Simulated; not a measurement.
Two structures of C2H7BClN, closed shell, reached by relaxing down either side of one saddle point (PBE0-D4/def2-TZVP). Energies are electronic, without zero-point energy. Program: an electronic-structure code. Basis: def2-TZVPP and def2-QZVPP. Cores are frozen in the correlated methods. Extrapolation: Hartree–Fock as exp(−7.88 √X), correlation as X^−2.97. First:

B1  (0.305, -0.091, -0.931)
Cl2  (1.288, -0.351, -2.408)
N3  (0.984, -0.221, 0.274)
C4  (0.469, -0.072, 1.613)
H5  (1.965, -0.448, 0.229)
C6  (-1.209, 0.254, -1.116)
H7  (0.982, 0.732, 2.151)
H8  (-0.591, 0.171, 1.580)
H9  (0.585, -0.995, 2.190)
H10  (-1.758, 0.402, -0.185)
H11  (-1.706, -0.541, -1.679)
H12  (-1.313, 1.161, -1.718)
(Å)

Second:

B1  (-0.726, 0.167, -0.278)
Cl2  (2.574, -0.665, -1.310)
N3  (0.055, 0.008, 0.676)
C4  (0.801, -0.136, 1.861)
H5  (1.505, -0.381, -0.615)
C6  (-1.637, 0.349, -1.496)
H7  (1.609, 0.601, 1.911)
H8  (0.166, 0.002, 2.741)
H9  (1.254, -1.129, 1.925)
H10  (-2.663, 0.562, -1.188)
H11  (-1.648, -0.554, -2.110)
H12  (-1.291, 1.177, -2.118)
(Å)

**Question.** Which bonds change from the first to the second?

**Answer.** C₂H₇BClN ([CH3][NH][B]([CH3])[Cl]) → C₂H₆BN ([CH3][B][N][CH3]) + HCl; bonds formed: Cl2–H5; bonds broken: B1–Cl2, N3–H5.

**Question.** Give the saddle point's structure and its height above each. (To be estimated.)

**Answer.** Computed: 62.00 kcal/mol above the first and 15.86 kcal/mol above the second (CCSD(T) at an estimated basis limit (MP2 extrapolated from triple and quadruple zeta, plus CCSD(T) − MP2 in triple zeta)).
B1  (-0.365, 0.075, -0.436)
Cl2  (1.889, -0.477, -1.867)
N3  (0.500, -0.104, 0.504)
C4  (0.753, -0.131, 1.912)
H5  (1.381, -0.327, -0.350)
C6  (-1.458, 0.304, -1.463)
H7  (1.518, 0.604, 2.169)
H8  (-0.150, 0.092, 2.482)
H9  (1.119, -1.116, 2.208)
H10  (-2.405, 0.531, -0.965)
H11  (-1.588, -0.588, -2.079)
H12  (-1.192, 1.138, -2.115)
(Å)

The T1 diagnostic stays at or below 0.014. The end structure is not quite a true minimum (one mode of 33i cm⁻¹).

Labels in which every atom is bracketed show which atoms are joined, not bond orders.

For scale, one of the runs: CCSD(T)/def2-TZVPP, 264 basis functions, launched by `dft run in.yaml --threads 8 --pin off --events-out ev --progress --plain --max-ram 19148MiB`. The run took 2 min on 8 CPU threads of an AMD EPYC 7R43 (shared host), with 6.6 GiB of host memory at its peak.
